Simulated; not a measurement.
Reaction (cleavage of the Al–Si bond): `F[Si](F)(F)[AlH2]` + `C/C=C/N` → `C/C=C\[NH][AlH2]` + `F[SiH](F)F`

Computed with an electronic-structure code on PBE0-D4/def2-TZVP structures; ΔE is electronic, products minus reactants. CBS: MP2 limit from def2 TZ/QZ plus the TZ coupled-cluster correction, frozen cores. Double bonds are as drawn, so ΔE can hold a change between cis and trans. DFT in def2-TZVPP. B3LYP here is the variant with VWN-RPA as its local correlation; programs differ in this. Each species was taken in one conformer, which may not be the lowest.

Question: Is it downhill or uphill in electronic energy at CCSD(T)/CBS, and by how much? (Estimate.)

Answer: Computed: Downhill: ΔE = -118.2 kJ/mol.

Question: What do these levels give: B3LYP-D4, ωB97M-V, B2PLYP, PBE, r2SCAN, B3LYP, HF/def2-TZVPP, MP2/def2-TZVPP, CCSD(T)/def2-TZVPP, MP2/def2-QZVPP, SCS-MP2/def2-QZVPP, MP2/CBS(def2)? (Estimate.)

Answer: Computed: B3LYP-D4 -113.4, ωB97M-V -116.9, B2PLYP -119.2, PBE -95.0, r2SCAN -115.1, B3LYP -110.0, HF/def2-TZVPP -118.3, MP2/def2-TZVPP -132.7, CCSD(T)/def2-TZVPP -121.1, MP2/def2-QZVPP -131.4, SCS-MP2/def2-QZVPP -127.9, MP2/CBS(def2) -129.8 kJ/mol.

Largest T1 diagnostic among the species: 0.012.

From PBE to PBE0 (25 % exact exchange), in def2-TZVPP and without D4, ΔE moves by −5.0 kJ/mol. The D4 term adds −3.4 kJ/mol with B3LYP and −1.9 kJ/mol with PBE0; it sums over pairs of atoms, weighted by their polarisabilities, and B3LYP, whose exchange is more repulsive, gets the larger term.

Wall times of runs on species here (5 to 13 atoms): PBE0-D4/def2-TZVPP single point (4 runs), 1.4 to 3.6 s each on 2 to 4 threads; B97M-V/def2-TZVPP single point (3 runs), 4.7 to 10 s each on 2 threads; PBE0-D4/def2-TZVP relaxation (4 runs), 9.5 to 30 s each on 2 to 4 threads; PBE0-D4/def2-TZVP vibrational analysis (3 runs), 37 s to 2.4 min each on 2 threads. The processor was Arm Neoverse V1 (where recorded). Some hosts were shared, and the program was a development build.
